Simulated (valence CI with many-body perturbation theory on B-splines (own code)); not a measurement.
The numbers below are computed, except where a source is named.
# From CI to CI+MBPT in Pa78+

Method: configuration interaction combined with many-body perturbation theory (CI+MBPT): three valence electrons over a frozen Dirac-Fock core [Ne], radial functions for each j: 11 s, 11 p, 9 d, 7 f, 5 g, 2 h, 1 i, with the one-electron correlation potential Σ1, the two-electron term Σ2, the three-electron term Σ3, Breit, model QED; selected CI, second order for the rest (own B-spline code, finite nucleus).

No measured spectrum was set against this ion. As an estimate, large intervals hold to a few tenths of a per cent, small ones and those within an open d or f shell to about a per cent.

Each rung adds one term. CI alone is the Dirac-Coulomb CI over the frozen core; QED comes last and gives the full result, which names the levels. Energies are above (3s^2 3p1/2) J=1/2 on the same rung, in eV.

Levels are named by their leading jj configuration (3d3/2^4 stands for four electrons in 3d with j = 3/2), which in mixed levels can hold well under half, so a name can repeat and another be missing. Letters in brackets count levels of one name in rising energy.

```csv
Level,CI alone,+ Σ1,+ Σ2,+ Σ3,+ Breit,Full
(3s 3p1/2^2) J=1/2,239.0,238.7,238.6,238.6,248.0,238.3
(3s^2 3p3/2) J=3/2,1008.8,1009.1,1009.3,1009.3,998.1,998.5
(3s 3p1/2 3p3/2) J=3/2 [a],1205.9,1205.9,1206.3,1206.3,1204.0,1195.0
(3s 3p1/2 3p3/2) J=5/2,1232.2,1232.2,1232.4,1232.4,1228.6,1219.5
(3s 3p1/2 3p3/2) J=3/2 [b],1254.6,1254.7,1254.7,1254.7,1249.2,1242.1
(3s 3p1/2 3p3/2) J=1/2,1270.8,1270.8,1270.4,1270.4,1268.3,1259.1
(3s^2 3d3/2) J=3/2,1322.7,1322.7,1322.1,1322.0,1312.3,1308.2
(3s 3p1/2 3d3/2) J=3/2 [a],1479.6,1479.3,1479.5,1479.5,1477.7,1465.3
(3p1/2^2 3p3/2) J=3/2,1500.6,1500.3,1500.1,1500.1,1502.8,1486.7
(3s 3p1/2 3d3/2) J=5/2,1509.7,1509.3,1509.3,1509.3,1504.5,1493.0
(3s^2 3d5/2) J=5/2,1523.2,1523.5,1523.2,1523.2,1506.1,1504.6
(3s 3p1/2 3d3/2) J=1/2,1544.7,1544.4,1543.8,1543.8,1541.0,1529.4
(3s 3p1/2 3d3/2) J=3/2 [b],1559.6,1559.3,1558.6,1558.5,1557.2,1544.1
(3s 3p1/2 3d5/2) J=5/2 [a],1725.0,1725.0,1724.9,1724.8,1716.8,1705.8
(3s 3p1/2 3d5/2) J=7/2,1747.6,1747.5,1747.3,1747.2,1737.3,1726.3
(3s 3p1/2 3d5/2) J=5/2 [b],1759.6,1759.6,1759.3,1759.2,1750.3,1739.3
(3s 3p1/2 3d5/2) J=3/2,1762.8,1762.8,1762.3,1762.3,1754.8,1743.6
(3p1/2^2 3d3/2) J=3/2,1771.3,1770.7,1770.2,1770.2,1776.3,1755.2
(3p1/2^2 3d5/2) J=5/2,2010.7,2010.3,2009.6,2009.6,2010.4,1989.8
```

(1) How does the ionisation energy move along the ladder, and which term matters most?

## Answers

(1) CI alone 11307, + Σ1 11309, + Σ2 11309, + Σ3 11309, + Breit 11287, + QED 11285 eV. The largest step is Breit, -22 eV. NIST lists 11290 ± 120 eV (theoretical).

Time and hardware: the calculation behind this needed 2.7 min of wall time on one thread of AMD EPYC 7R43 (Zen 3). The host was shared, so the time is rough.
